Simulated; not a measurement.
The cluster In3P2Cl3. Total charge 0; singlet. Geometry PBE-D4/def2-SVP, basis def2-TZVP.

Cartesian coordinates in Å:
```
In -1.492 -0.867 1.834
In -0.136 2.464 -0.560
In -0.523 -1.410 -2.246
P 0.852 1.182 2.127
P 1.920 -0.021 1.024
Cl 0.098 -2.444 0.283
Cl -2.109 0.470 -0.561
Cl 1.390 0.625 -1.900
```

| run | HOMO (eV) | LUMO (eV) |
| --- | --- | --- |
| A | -6.63 | -3.12 |
| B | -6.03 | -3.78 |
| C | -5.77 | -3.72 |
| D | -5.65 | -3.54 |

In the def2 sets In takes a core potential; there is no spin–orbit coupling. Another isomer (singlet) lies 0.11 eV lower at PBE0-D4/def2-TZVP; other spin states weren't run for this one.

Problem. The runs used BLYP, PBE, PBE0, r2SCAN. Estimate which is which.

Solution. A PBE0 (25 % exact exchange); B r2SCAN (0 % exact exchange); C PBE (0 % exact exchange); D BLYP (0 % exact exchange). Exact exchange lowers occupied and raises empty levels; among semilocal functionals meta-GGAs tend to open the gap a little, and such runs are hard to tell apart. The gap grows from 2.05 eV (PBE) to 3.50 eV (PBE0). The restricted singlet is unstable towards broken spin symmetry in Hartree–Fock (as tested in another run); at PBE0-D4/def2-TZVP, r2SCAN-D4/def2-TZVP, PBE-D4/def2-TZVP, BLYP-D4/def2-TZVP this wasn't settled.

Wall time of the runs with 8 atoms in the input: BLYP-D4/def2-TZVP single point, 15 s; PBE-D4/def2-TZVP single point, 15 s; r2SCAN-D4/def2-TZVP single point, 15 s; PBE0-D4/def2-TZVP single point, 16 s. They ran on one NVIDIA H100 GPU, with 2 threads of AMD EPYC 7R13. This isn't a like-for-like benchmark. The hosts and some GPUs were shared, so the times are rough. The program was a development build.
